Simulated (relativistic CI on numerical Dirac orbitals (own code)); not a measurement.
What each ingredient does to the levels of Md³³⁺

Base calculation: Dirac-Coulomb-Breit CI, orbitals from a KLI potential per configuration, QED by a radiative potential, unscaled Slater integrals.

Configuration list (outside the closed core [Kr] 4d10 4f14): 5s2 5p6, 5s2 5p5 5d, 5s 5p6 5d, 5s2 5p5 5f, 5s2 5p5 5g, 5s 5p6 5f, 5s2 5p5 6s, 5s 5p6 5g, 5p6 5d2, 5p5 5d3, 5p5 5d2 5f, 5p5 5d2 5g, 5p5 5d2 6s. Double excitations out of closed p, d and f shells are left out; levels of such configurations are missing from the list, as are those of other unlisted configurations, and high levels can miss mixing partners.

The lowest level and the first level of each name with at least 55 % of one term (blank where a level has no safe partner in the second run):

```
           Level  Base (cm⁻¹)  Shift (cm⁻¹)
    5s2 5p6 1S_0            0             0
5s2 5p5 5d 3P°_0      1008377         -1008
5s2 5p5 5d 3P°_1      1039562         -1010
5s2 5p5 5d 3F°_3      1054344         -1012
5s2 5p5 5d 3F°_4      1207567         -1016
5s2 5p5 5d 3D°_3      1255106         -1017
5s2 5p5 5d 3F°_2      2058986         -1041
 5s2 5p5 5f 3D_1      2527323         -2013
 5s2 5p5 5f 3D_2      2561756         -2015
 5s2 5p5 5f 3G_4      2583403         -2035
 5s2 5p5 5f 3F_3      2597775         -2025
 5s2 5p5 5f 3G_5      2611432         -2040
 5s2 5p5 5f 3F_4      2651472         -2007
 5s2 5p5 5f 1D_2      2674169         -1971
```

At this charge energies of transitions that change n are usually good to better than 1 %, and those within a shell (Δn = 0) to a few per cent.

One thing was changed in a second run, which moved the levels as shown. Which?
A. one mean potential for all configurations
B. configuration mixing switched off
C. P86 correlation estimate
D. Breit term removed
E. QED terms removed

A. One mean potential for all configurations. One potential for all configurations removes the relaxation of the orbitals, which moves whole configurations and changes the integrals a little.

LS names give the leading component of a level, which can be under half, so a name can repeat, a term be missing and a line seem to break the LS rules.

Of two timed runs behind this, the shorter took 1.4 s of wall time and the longer 2.3 s, on one thread of Arm Neoverse N1. The hosts were shared with other jobs.
